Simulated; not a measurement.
Reactions of C2H8O2Si (`C[Si](C)(O)O`).

Gas-phase electronic energies from the program, PBE0-D4/def2-TZVP geometries. CBS: MP2 limit from def2 TZ/QZ plus the TZ coupled-cluster correction, frozen cores. This one scheme is used for every species. Triplets are unrestricted, without spin–orbit coupling. For Br outer-core shells are correlated without core-valence functions, which leaves a few kJ/mol of doubt a bond. Scalar relativity is left out up to krypton. Each species was taken in one conformer, which may not be the lowest.

(1) Order these by ΔE at CCSD(T)/CBS, lowest first. (An estimate is asked.)
A. `C[Si](C)(O)O` + HBr → `C[Si](O)(O)Br` + CH₄
B. `C[Si](C)(O)O` + PH₃ → `C[Si](C)(O)P` + H₂O
C. `C[Si](C)(O)O` → `C[Si]C` + hydrogen peroxide
D. `C[Si](C)(O)O` + H₂ → `C[SiH](O)O` + CH₄
E. `C[Si](C)(O)O` + NH₃ → `C[Si](C)(N)O` + H₂O
F. `C[Si](C)(O)O` + `O[SiH](O)Br` → `CO[SiH](O)Br` + `C[SiH](O)O`
G. `C[Si](C)(O)O` → `[CH2]` (triplet) + `C[SiH](O)O`
H. `C[Si](C)(O)O` + HCl → `C[Si](C)(O)Cl` + H₂O

Largest T1 diagnostic: 0.013, for PH₃.

Results:

(1) A (-117.4 kJ/mol), D (-22.3 kJ/mol), H (-10.3 kJ/mol), E (+44.5 kJ/mol), B (+91.2 kJ/mol), F (+100.0 kJ/mol), G (+480.8 kJ/mol), C (+788.8 kJ/mol).

Wall times of runs on species here: PBE0-D4/def2-TZVP relaxation (18 runs), 0.15 to 75 s each. They ran on 2 to 4 threads of AMD EPYC 7R13 or Arm Neoverse V2 (where recorded), plus one NVIDIA H100 GPU for 3 of the runs. Some shared hosts and GPUs; development build.
